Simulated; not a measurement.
Input (PBE0/def2-TZVP):

Input:
```yaml
crystal:
  periodic: [false, false, false]
  atoms:
    - {symbol: Al, position_ang: [-0.00000000, -0.00000000, -0.11592333]}
    - {symbol: H, position_ang: [0.00000000, 0.00000000, 1.50700331]}
basis:
  gaussian:
    orbitals: def2-TZVP
hamiltonian:
  xc: {name: PBE0}
total_charge: 1
magnetization: {spin_polarized: true, initial_magnetization: 1}
```

Output:

```
Functional definition: PBE0
integrals: 0.00 GiB planned
323 factors; their error is unknown
mean field: 0.09 GiB planned
mean field evaluation 1: about -6599.3655 eV, gradient 9.8e0 eV
mean field evaluation 2: about -6600.0066 eV, gradient 6.1e0 eV
mean field evaluation 4: about -6600.4196 eV, gradient 3.1e-1 eV
mean field evaluation 8: about -6600.4327 eV, gradient 4.8e-3 eV
mean field -6600.43270128 eV, -242.5614278380 hartree, gradient 9.3e-6 eV, S^2 0.759580; 0 other end points of the search recorded, 0 dependent functions left out
reference -6600.43272734 eV, -242.5614287957 hartree; 7, 6 occupied and 36, 37 virtual orbitals, 323 factors
Total energy: -6600.43272734 eV, -242.5614287957 hartree
```
